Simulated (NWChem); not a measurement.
```csv
,SMILES,formula,geometry optimised at
A,CNBF,CH5BFN,B3LYP/6-31G* (spherical d)
B,[O]([Mg][Cl])[SiH3],MgSiH3OCl,PBE-D3(BJ)/def2-SVP
C,[NH2][Mg][Br],MgNH2Br,B3LYP/6-31G* (spherical d)
D,[Cl][V](=[S])([Cl])[Cl],VSCl3,B3LYP/6-31G* (spherical d)
```

### Question
Rank by dipole moment, lowest first, as NWChem gives it at Hartree-Fock/3-21G. Flexible species stand in one conformer each, which need not be the lowest.

### Answer
D (1.36 D), B (1.85 D), A (2.74 D), C (3.31 D)
